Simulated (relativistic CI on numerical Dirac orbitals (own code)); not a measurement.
# Electric-dipole transitions in Fm XXI

Calculated at this level of theory: Dirac-Coulomb-Breit CI, separate exchange-only KLI orbitals for each configuration, a model potential for QED, unscaled Slater integrals (own radial code, finite nucleus).

Configurations in the expansion (outside the closed core [Xe] 4f14): 5d10.6s2, 5d10.6s.5f, 5d10.6s.6p, 5d10.6s.6d, 5d9.6s2.5f, 5d10.5f.6d, 5d10.6s.6f, 5d10.6p.6d, 5d10.5f.5g, 5d10.5f2, 5d9.5f3, 5d10.6p2, 5d9.5f.6p2, 5d10.5f.6p, 5d9.5f2.6p. Double excitations out of closed p, d and f shells are left out; levels of such configurations are missing from the list, as are those of other unlisted configurations, and high levels can miss mixing partners.

| λ vac (nm) | Lower | Upper | A (s⁻¹) | gf | Branching (%) |
| --- | --- | --- | --- | --- | --- |
| 9.0496 | 5d10.5f2 1I_6 [18] | 5d10.5f.5g 1K°_7 [144] | 2.15e+11 | 3.96e+00 | 94.2 |
| 9.1716 | 5d10.5f2 3H_5 [10] | 5d10.5f.5g 3I°_6 [99] | 1.33e+11 | 2.19e+00 | 88.1 |
| 9.2314 | 5d10.5f2 3H_6 [13] | 5d10.5f.5g 3I°_7 [106] | 1.99e+11 | 3.82e+00 | 85.0 |
| 9.2367 | 5d10.5f2 3F_4 [16] | 5d10.5f.5g 1H°_5 [114] | 2.04e+11 | 2.87e+00 | 83.7 |
| 11.808 | 5d10.6s.5f 3F°_4 [4] | 5d10.6s.6d 3D_3 [40] | 1.21e+11 | 1.78e+00 | 47.2 |
| 12.055 | 5d10.6s.5f 3F°_3 [3] | 5d10.6s.6d 3D_2 [39] | 1.20e+11 | 1.31e+00 | 28.2 |
| 12.285 | 5d10.5f2 3H_6 [13] | 5d10.5f.6d 3G°_5 [56] | 1.20e+11 | 2.99e+00 | 54.7 |
| 12.299 | 5d10.5f2 1I_6 [18] | 5d10.5f.6d 1H°_5 [63] | 1.57e+11 | 3.91e+00 | 60.8 |
| 12.518 | 5d10.5f2 3H_4 [8] | 5d10.5f.6d 3G°_3 [44] | 1.39e+11 | 2.29e+00 | 44.1 |
| 14.136 | 5d10.6s.6p 3P°_1 [7] | 5d10.6s.6d 3D_2 [39] | 2.81e+11 | 4.20e+00 | 66.1 |
| 14.958 | 5d10.5f.6p 3G_3 [21] | 5d10.5f.6d 3H°_4 [43] | 1.59e+11 | 4.80e+00 | 75.6 |
| 15.005 | 5d10.5f.6p 3G_4 [24] | 5d10.5f.6d 3H°_5 [49] | 1.50e+11 | 5.58e+00 | 64.7 |
| 17.585 | 5d10.6s.5f 3F°_2 [2] | 5d10.5f.6p 3D_1 [31] | 1.10e+11 | 1.53e+00 | 99.9 |
| 17.712 | 5d10.6s.6p 1P°_1 [26] | 5d10.6p2 3P_2 [48] | 2.09e+11 | 4.92e+00 | 63.4 |
| 17.743 | 5d10.6s.5f 1F°_3 [5] | 5d10.5f.6p 1D_2 [35] | 9.90e+10 | 2.34e+00 | 92.3 |
| 17.896 | 5d10.6s.5f 3F°_2 [2] | 5d10.5f.6p 3F_2 [29] | 7.89e+10 | 1.89e+00 | 75.3 |
| 17.910 | 5d10.6s.5f 3F°_4 [4] | 5d10.5f.6p 3G_5 [34] | 1.04e+11 | 5.52e+00 | 100.0 |
| 17.916 | 5d10.6s.5f 3F°_4 [4] | 5d10.5f.6p 1G_4 [33] | 4.87e+10 | 2.11e+00 | 47.4 |
| 17.925 | 5d10.6s.5f 3F°_3 [3] | 5d10.5f.6p 3G_4 [30] | 9.43e+10 | 4.09e+00 | 91.2 |
| 18.203 | 5d10.6s.5f 3F°_2 [2] | 5d10.5f.6p 3F_3 [28] | 4.61e+10 | 1.60e+00 | 46.1 |
| 18.238 | 5d10.6s.5f 1F°_3 [5] | 5d10.5f.6p 1G_4 [33] | 4.81e+10 | 2.16e+00 | 46.8 |
| 18.328 | 5d10.6s.5f 1F°_3 [5] | 5d10.5f.6p 3D_3 [32] | 6.50e+10 | 2.29e+00 | 62.9 |
| 18.354 | 5d10.6s.5f 3F°_3 [3] | 5d10.5f.6p 3F_3 [28] | 4.83e+10 | 1.71e+00 | 48.3 |
| 18.525 | 5d10.6s2 1S_0 [1] | 5d10.6s.6p 1P°_1 [26] | 1.11e+11 | 1.72e+00 | 100.0 |
| 20.597 | 5d10.6s.6p 3P°_2 [25] | 5d10.6s.6d 3D_3 [40] | 1.25e+11 | 5.55e+00 | 48.5 |
| 22.403 | 5d10.5f.6p 1G_4 [33] | 5d10.5f.6d 1H°_5 [63] | 6.65e+10 | 5.50e+00 | 25.8 |
| 22.454 | 5d10.5f.6p 3G_4 [30] | 5d10.5f.6d 3G°_5 [56] | 6.98e+10 | 5.80e+00 | 31.8 |
| 22.485 | 5d10.5f.6p 3F_3 [28] | 5d10.5f.6d 3G°_4 [51] | 6.11e+10 | 4.17e+00 | 31.3 |
| 22.629 | 5d10.5f.6p 3G_5 [34] | 5d10.5f.6d 3H°_6 [61] | 7.86e+10 | 7.85e+00 | 70.4 |
| 34.763 | 5d10.6s.5f 3F°_4 [4] | 5d10.5f.6p 3D_3 [23] | 1.04e+10 | 1.32e+00 | 72.9 |

Terms are leading LS components. Brackets give the number of a level in order of energy, since labels repeat. The list gives strong lines, with weight on those to low levels, without lines whose two gauges differ by over a factor of 2.5, among the lowest 200 of 1417 levels, so that lines to higher ones, which can be the strongest, are missing. Levels whose partners in the same complex of configurations lie outside the list can be far off, and so can their lines. Rates are taken at the computed energies, electric ones in the length gauge.

At this charge transitions that keep the count of f electrons are usually good to a few per cent. Terms inside the open d or f shell come out 10 to 20 % too wide with unscaled integrals. Levels that differ in their count of f electrons can be misplaced by several ten thousand cm⁻¹, since the correlation energy of f electrons is missing or only estimated; rates across such gaps can be off by orders of magnitude.

LS names give the leading component of a level, which can be under half, so a name can repeat, a term be missing and a line seem to break the LS rules.

Run time: the calculation behind this took 1.5 s (wall time) on one thread of Intel Xeon 6975P-C (Granite Rapids). The host was shared, so the time is rough.
